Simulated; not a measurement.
Trial structure: SiF3(OH), start shape: square pyramidal cap; pre-relaxed with PBE0/def2-TZVP. The geometry shown is the pre-relaxed one.

```xyz
6

Si     0.0000     0.2950    -0.2073
F      1.2621     0.6581    -1.0642
F      0.0000     1.1929     1.0852
F     -1.2621     0.6581    -1.0642
O      0.0000    -1.2654     0.1666
H      0.0000    -1.5387     1.0839
```
Charge 0, spin multiplicity 1.

Question: Where does a relaxation with frozen-core MP2/def2-TZVP, restricted take it?

Answer: After 6 energy evaluations the energy has fallen by 0.05 kcal/mol and the intended bonds are there, in a shape that is tetrahedral. The end point (Cs): first-order saddle, 158i cm⁻¹. The lowest imaginary mode moves mainly H6. The symmetry of the start probably held the run here.
Displaced along the imaginary mode, the structure relaxes by a further 0.32 kcal/mol and now the bonds are those of the previous point, in a shape that is tetrahedral (now against before: another conformation, F–Si–O–H torsions 60/180° against 0/121°). The end point (Cs): minimum.

Final distances Si1–F2 1.576 Å, Si1–F3 1.576 Å, Si1–F4 1.569 Å, Si1–O5 1.611 Å; angles at Si1 107, 107, 109, 109, 112, 112°.

Bonds are judged by distance (1.2 times the sum of covalent radii, 1.32 for bridging hydrogen, 1.5 where pieces are held stiffly; atoms across a flat four-ring of two O, N, S or halogen bridges, and doubly bridged s-block atoms, are not joined).
